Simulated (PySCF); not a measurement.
# CH3Al2F5

CH3Al2F5 is a molecule, neutral, singlet. The structure, one conformer, was relaxed in the gas phase by PBE0-D3(BJ)/def2-SVP. No frequency run checks that it is a minimum.

SMILES: [CH3][Al-]1([F])[F+][Al-]([F])([F])[F+]1

```csv
atom,x (Å),y (Å),z (Å)
F1,-2.784,-2.056,-0.693
Al2,-1.183,-1.675,-0.713
F3,-0.041,-2.652,-1.389
F4,-0.610,-1.054,0.876
Al5,-0.298,0.714,0.429
F6,-1.549,1.590,1.079
C7,1.561,1.188,0.405
F8,-0.902,0.040,-1.184
H9,2.183,0.376,-0.004
H10,1.927,1.417,1.418
H11,1.729,2.084,-0.213
```

Shieldings: GIAO PBE0/pcSseg-1. Shifts are against computed references at the same level: C TMS (σ 184.4 ppm), H TMS (σ 31.27 ppm). Core levels by delta-SCF with SCAN, pcX-2 on the ionised atom and pcseg-1 elsewhere, spin-free X2C (2p3/2 is the spin-free 2p value less a third of a first-order spin-orbit splitting); from the vacuum level, for chosen atoms.

Problem. Give the shieldings and core levels atom by atom.

Solution. 
```tsv
atoms	bonded to	σ (ppm)	δ (ppm)	core level (eV)
F1	1 Al	387.3	-	-
Al2	4 F	525.9	-	-
F3	1 Al	386.7	-	-
F4	2 Al	356.4	-	1s 694.63
Al5	1 C + 3 F	470.9	-	2p3/2 82.63
F6	1 Al	356.6	-	1s 692.15
C7	1 Al + 3 H	204.5	-20.0	1s 290.82
F8	2 Al	356.4	-	1s 694.64
H9 H10 H11	1 C	31.51	-0.24	-
```

Values are those of this one static structure, with the three H of a rotating XH3 group averaged; atoms that internal rotation interchanges would show their mean in an NMR spectrum.

Problem. By CAM-B3LYP/def2-SVPD (TDDFT singlets, Tamm-Dancoff triplets, ionisation by delta-SCF), where does absorption start, and what does vertical ionisation take?

Solution. The lowest singlet lies at 8.00 eV (f 0.181), the lowest triplet at 7.40 eV; vertical ionisation takes 12.24 eV.

Timing: 3 timed runs behind this (inputs of 11 atoms) needed 41 s to 2.3 min of wall time each, on one thread of Intel Xeon Platinum 8259CL. Among them: PBE0/pcSseg-1 NMR shielding, 41 s; TDDFT CAM-B3LYP/def2-SVPD, 2.3 min. The times give a sense of scale, and aren't a controlled comparison. The hosts were shared with other jobs, which can slow a run.
